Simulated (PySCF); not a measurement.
**Spin–spin coupling constants**

Geometry:
| atom | x (Å) | y (Å) | z (Å) |
| --- | --- | --- | --- |
| Ni1 | -0.238 | -0.410 | -0.206 |
| As2 | -0.194 | -0.513 | 2.051 |
| H3 | 0.478 | -1.673 | 2.772 |
| H4 | -1.482 | -0.608 | 2.856 |
| H5 | 0.422 | 0.547 | 2.960 |
| As6 | 1.908 | -0.258 | -0.897 |
| H7 | 2.888 | 0.849 | -0.523 |
| H8 | 2.247 | -0.204 | -2.380 |
| H9 | 2.893 | -1.378 | -0.595 |
| As10 | -1.294 | 1.513 | -0.748 |
| H11 | -2.749 | 1.735 | -0.362 |
| H12 | -1.503 | 1.893 | -2.206 |
| H13 | -0.858 | 2.915 | -0.334 |
| C14 | -1.021 | -1.788 | -0.927 |
| O15 | -1.529 | -2.696 | -1.417 |

Indirect spin–spin couplings were computed at PBE/pcJ-1 (pcSseg-1 on As, pcSseg-1 on Ni) (without the spin–dipole term) (PySCF) on a PBE0-D3(BJ)/def2-SVP structure, for the isolated molecule, without vibrational or relativistic corrections. Couplings are averaged over pairs made equivalent by symmetry, fast rotation or ring inversion, so a value needn't be that of the named pair in this geometry, while other rotamers aren't included; one pair stands for each set, and the list holds those of at least 1.5 Hz over up to four bonds, among pairs with at least one H or C atom (others weren't computed).

Isotopes: ¹³C, ¹⁷O, ¹H. Couplings to quadrupolar nuclei such as 17O and 33S are rarely resolved in practice.

```
    pair  bonds  J (Hz)
C14, O15      1       ?
  H3, H4      2    -8.0
 H3, C14      3       ?
```

**Question.** Estimate the withheld couplings, with signs.

**Answer.** 
- ¹J(C14,O15) = 32.3 Hz (bond length 1.151 Å)
- ³J(H3,C14) = 4.5 Hz (mean over equivalent pairs that range from 0.0 to 13.3 Hz in this conformer)

Relativistic effects of the heavier atoms present are left out.

The PySCF run behind this (15 atoms in its input) took 2.8 min on one thread of Arm Neoverse V1, with a peak memory of 1.6 GiB. The host was shared, so the time is rough.
